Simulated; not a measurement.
Gas-phase electronic energies from the program, PBE0-D4/def2-TZVP geometries. CBS: MP2 limit from def2 TZ/QZ plus the TZ coupled-cluster correction, frozen cores. This one scheme is used for every species. Functionals use def2-TZVPP. HSE06 is defined as in plane-wave codes. def2 core potentials past Kr. For In outer-core shells are correlated without core-valence functions, which leaves a few kJ/mol of doubt a bond. One conformer a species, not always the lowest.

Consider the ligand exchange at the In–C bond: `O[CH2][InH][OH]` + NH₃ → `[NH2][InH][OH]` + CH₃OH.

(1) Is it downhill or uphill in electronic energy at CCSD(T)/CBS, and by how much? (Best estimate.)

(2) What do these levels give: PBE-D4, B97M-V, BHLYP-D4, CAM-B3LYP-D4, ωB97X-V, PBE-QIDH, HSE06, RPA@PBE/def2-TZVPP, HF/def2-TZVPP, MP2/def2-TZVPP, SCS-MP2/def2-TZVPP, SCS-MP2/def2-QZVPP? (Best estimate.)

Largest T1 diagnostic among the species: 0.016.

## Answers

(1) The program gave: Downhill: ΔE = -36.6 kJ/mol.

(2) The calculation gave: PBE-D4 -23.2, B97M-V -31.9, BHLYP-D4 -38.4, CAM-B3LYP-D4 -36.1, ωB97X-V -37.8, PBE-QIDH -36.2, HSE06 -31.0, RPA@PBE/def2-TZVPP -36.5, HF/def2-TZVPP -59.6, MP2/def2-TZVPP -35.5, SCS-MP2/def2-TZVPP -40.9, SCS-MP2/def2-QZVPP -41.7 kJ/mol.

From BLYP to BHLYP (50 % exact exchange), in def2-TZVPP and without D4, ΔE moves by −10.0 kJ/mol. At CCSD(T), def2-SVP lies −4.4 kJ/mol from the extrapolated value and def2-TZVPP +0.8 kJ/mol. The D4 term adds +3.9 kJ/mol with B3LYP and +2.0 kJ/mol with PBE0; it sums over pairs of atoms, weighted by their polarisabilities, and B3LYP, whose exchange is more repulsive, gets the larger term.

B3LYP here is the variant with VWN-RPA as its local correlation; programs differ in this.

Wall times of runs on species here (4 to 9 atoms): PBE0-D4/def2-TZVPP single point (4 runs), 0.46 to 2.1 s each; CAM-B3LYP-D4/def2-TZVPP single point (4 runs), 0.56 to 2.9 s each; B97M-V/def2-TZVPP single point (4 runs), 1.2 to 7 s each; PBE0-D4/def2-TZVP vibrational analysis (4 runs), 7.5 to 99 s each. They ran on 2 to 4 threads of AMD EPYC 7R13 or Arm Neoverse V1 (where recorded). Some hosts were shared, so the times are rough. The program was a development build.
